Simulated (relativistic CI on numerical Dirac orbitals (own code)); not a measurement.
## Calculated levels, Ds⁶⁶⁺

Calculated at this level of theory: Dirac-Coulomb-Breit CI, separate exchange-only KLI orbitals for each configuration, model QED (radiative potential, 1s self-energy scaled to tabulated hydrogen-like ionisation energies), unscaled Slater integrals (own radial code, finite nucleus).

Configuration list (outside the closed core [Ar] 3d10): 4s2.4p6.4d8, 4s2.4p6.4d7.4f, 4s2.4p5.4d9, 4s2.4p5.4d8.4f, 4s.4p6.4d9, 4s.4p6.4d8.4f, 4s2.4p6.4d7.5s, 4s2.4p6.4d6.4f.5s, 4s2.4p6.4d7.5p, 4s2.4p5.4d8.5s, 4s2.4p6.4d7.5f, 4s2.4p6.4d6.5s.5p, 4p6.4d9.4f, 4s2.4p6.4d7.6p, 4s.4p6.4d8.5p, 4p6.4d9.5p, 4p6.4d10, 4p5.4d10.4f, 4p6.4d9.5s, 4p5.4d10.5s, 4p5.4d9.4f.5s. Double excitations out of closed p, d and f shells are left out; levels of such configurations are missing from the list, as are those of other unlisted configurations, and high levels can miss mixing partners.

The lowest level is 4s2.4p6.4d8 3F_4, with 82 % of that term; Hund's rules for 4s2.4p6.4d8 give 3F with J = 4, in agreement.

```
No.   Configuration  Term  J  E (10³ cm⁻¹)    %  Landé g  Lifetime (s)   jj configuration (%)
  1     4s2.4p6.4d8    3F  4           0.0   82    1.195                        4d5/2^4 (100)
  2     4s2.4p6.4d8    1D  2          52.3   48    1.182      2.23e+01          4d5/2^4 (100)
  3     4s2.4p6.4d8    1S  0         181.1   56               5.87e-02          4d5/2^4 (100)
  4     4s2.4p6.4d8    3F  3        1108.2  100    1.071      3.22e-08  4d3/2^3 4d5/2^5 (100)
  5     4s2.4p6.4d8    3P  2        1164.5   51    1.150      5.61e-08  4d3/2^3 4d5/2^5 (100)
  6     4s2.4p6.4d8    1G  4        1190.6   82    1.031      1.24e-07  4d3/2^3 4d5/2^5 (100)
  7     4s2.4p6.4d8    3P  1        1190.7  100    1.490      4.47e-08  4d3/2^3 4d5/2^5 (100)
  8     4s2.4p6.4d8    3F  2        2260.1   64    0.798      2.16e-08  4d3/2^2 4d5/2^6 (100)
  9     4s2.4p6.4d8    3P  0        2403.2   55               1.90e-08  4d3/2^2 4d5/2^6 (100)
 10  4s2.4p6.4d7.4f   3G°  4        2942.2   29    1.113      1.38e-10     4d5/2^3 4f5/2 (99)
 11  4s2.4p6.4d7.4f   5G°  5        2967.3   23    1.135      1.85e-10     4d5/2^3 4f5/2 (97)
 12  4s2.4p6.4d7.4f   3F°  3        2979.4   23    1.225      3.64e-11     4d5/2^3 4f5/2 (99)
 13  4s2.4p6.4d7.4f   3P°  2        2981.8   26    1.508      2.53e-10     4d5/2^3 4f5/2 (99)
 14  4s2.4p6.4d7.4f   3H°  6        2995.6   26    1.099      5.07e-04     4d5/2^3 4f5/2 (99)
 15  4s2.4p6.4d7.4f   3F°  2        2996.2   45    0.904      6.27e-11     4d5/2^3 4f5/2 (99)
 16  4s2.4p6.4d7.4f   3I°  7        2999.2   34    1.074      3.12e-02    4d5/2^3 4f5/2 (100)
 17  4s2.4p6.4d7.4f   3D°  1        3020.5   62    0.709      5.24e-11     4d5/2^3 4f5/2 (99)
 18  4s2.4p6.4d7.4f   3G°  4        3034.7   30    1.032      1.17e-09     4d5/2^3 4f5/2 (98)
 19  4s2.4p6.4d7.4f   3G°  3        3055.6   32    0.988      4.63e-10     4d5/2^3 4f5/2 (98)
 20  4s2.4p6.4d7.4f   3P°  0        3084.6   64               1.20e-08    4d5/2^3 4f5/2 (100)
 21  4s2.4p6.4d7.4f   3F°  3        3125.1   33    1.037      1.08e-08     4d5/2^3 4f5/2 (98)
 22  4s2.4p6.4d7.4f   3H°  5        3130.6   27    1.036      4.68e-09     4d5/2^3 4f5/2 (98)
 23  4s2.4p6.4d7.4f   3P°  1        3146.9   32    0.992      1.45e-10     4d5/2^3 4f5/2 (97)
 24  4s2.4p6.4d7.4f   3G°  4        3158.5   28    1.024      9.20e-08     4d5/2^3 4f5/2 (98)
 25  4s2.4p6.4d7.4f   3D°  2        3159.4   30    0.996      1.93e-09     4d5/2^3 4f5/2 (98)
 26  4s2.4p6.4d7.4f   3H°  6        3308.8   47    1.169      1.11e-06     4d5/2^3 4f7/2 (99)
 27  4s2.4p6.4d7.4f   5I°  8        3320.0   51    1.169      2.48e-06    4d5/2^3 4f7/2 (100)
 28  4s2.4p6.4d7.4f   3D°  2        3344.2   33    1.162      9.94e-10     4d5/2^3 4f7/2 (99)
 29  4s2.4p6.4d7.4f   3I°  7        3345.4   44    1.169      1.90e-06     4d5/2^3 4f7/2 (99)
 30  4s2.4p6.4d7.4f   3D°  3        3368.8   31    1.189      8.10e-12     4d5/2^3 4f7/2 (93)
 31  4s2.4p6.4d7.4f   3G°  5        3389.4   51    1.159      1.42e-08     4d5/2^3 4f7/2 (98)
 32  4s2.4p6.4d7.4f   3F°  4        3416.8   42    1.151      1.18e-10     4d5/2^3 4f7/2 (97)
 33  4s2.4p6.4d7.4f   3H°  6        3461.8   52    1.164      2.03e-06     4d5/2^3 4f7/2 (99)
 34  4s2.4p6.4d7.4f   3D°  2        3471.6   26    1.134      3.22e-12     4d5/2^3 4f7/2 (82)
 35  4s2.4p6.4d7.4f   3F°  4        3476.2   42    1.161      5.07e-12     4d5/2^3 4f7/2 (92)
 36  4s2.4p6.4d7.4f   3P°  2        3515.4   27    1.151      1.32e-10     4d5/2^3 4f7/2 (99)
 37  4s2.4p6.4d7.4f   3F°  4        3516.5   29    1.173      1.61e-12     4d5/2^3 4f7/2 (91)
 38  4s2.4p6.4d7.4f   3P°  1        3533.6   33    1.285      1.81e-12     4d5/2^3 4f7/2 (92)
 39  4s2.4p6.4d7.4f   3G°  5        3545.4   43    1.156      6.02e-11     4d5/2^3 4f7/2 (99)
 40  4s2.4p6.4d7.4f   3D°  3        3557.6   38    1.159      2.45e-11     4d5/2^3 4f7/2 (99)
 41  4s2.4p6.4d7.4f   3G°  5        3568.0   30    1.131      6.64e-13     4d5/2^3 4f7/2 (83)
 42  4s2.4p6.4d7.4f   3F°  3        3615.4   24    1.083      6.69e-13     4d5/2^3 4f7/2 (84)
 43  4s2.4p6.4d7.4f   3D°  1        3692.0   34    0.996      7.80e-13     4d5/2^3 4f7/2 (84)
 44     4s2.4p5.4d9   3F°  4        3793.5   81    1.228      1.73e-12   4p3/2^3 4d5/2^5 (81)
 45     4s2.4p5.4d9   1D°  2        3830.3   33    1.170      1.04e-12   4p3/2^3 4d5/2^5 (67)
```

Energies count from the lowest computed level; ° marks odd parity; lifetimes are radiative, by E1, M1, E2, M2, E3 decay to levels of this space only. Filled j subshells are mostly left out of the jj labels.

The mean weight of the leading LS term, summed over parents, in these 45 levels is 44 %, and that of the leading jj configuration (from the same eigenvectors) 96 %, so jj coupling describes them better and the LS labels are nominal.

At this charge energies of transitions that change n are usually good to better than 1 %, and those within a shell (Δn = 0) to a few per cent.

LS names give the leading component of a level, which can be under half, so a name can repeat, a term be missing and a line seem to break the LS rules.

Time and hardware: the run behind this needed 2.6 s (wall time) on one thread of Arm Neoverse V2. The host was shared with other jobs, which can slow a run.
